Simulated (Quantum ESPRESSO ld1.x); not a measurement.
Results of a calculation; reference values are marked as such.
Question: These are the eigenvalues of the occupied orbitals of an atom or ion with whole-number occupations (Ry). Level of theory: scalar-relativistic Kohn-Sham, LDA (Slater exchange, VWN5 correlation), spin-polarised, spherical densities, point nucleus (ld1.x of Quantum ESPRESSO 7.5).

| orbital | eigenvalue |
|---|---|
| 1s up | -7247.89 |
| 1s down | -7247.89 |
| 2s up | -1322.06 |
| 2s down | -1322.04 |
| 2p up | -1121.41 |
| 2p down | -1121.39 |
| 3s up | -326.157 |
| 3s down | -326.143 |
| 3p up | -269.453 |
| 3p down | -269.438 |
| 3d up | -215.175 |
| 3d down | -215.155 |
| 4s up | -79.6392 |
| 4s down | -79.6131 |
| 4p up | -61.0731 |
| 4p down | -61.0467 |
| 4d up | -40.7138 |
| 4d down | -40.6834 |
| 4f up | -18.5044 |
| 4f down | -18.4699 |
| 5s up | -17.3032 |
| 5s down | -17.1862 |
| 5p up | -11.8028 |
| 5p down | -11.6723 |
| 5d up | -5.66765 |
| 5d down | -5.53163 |
| 6s up | -3.32316 |
| 6s down | -3.22472 |
| 6p up | -2.00287 |
| 6p down | -1.92103 |
| 7p up | -0.50428 |

Which element is it, and in what charge state? The configuration may be excited. Open shells, if any, are filled with parallel spins first.

Answer: Z = 86, radon, charge +1: Rn+ in [Xe] 4f14 5d8 6s2 6p5 7p2. The list shows which subshells hold electrons but not how many an open one holds; the 1s level, -3623.9 hartree, gives Z - s = 85.1 by -(Z - s)^2/2, which with screening and relativity narrows Z to a few neighbours, and the depths of the outer levels then fix element, charge and occupations together.

Cost: the calculation behind this took 0.98 s (wall time) on one thread of Intel Xeon at 2.6 GHz. The host was shared with other jobs.
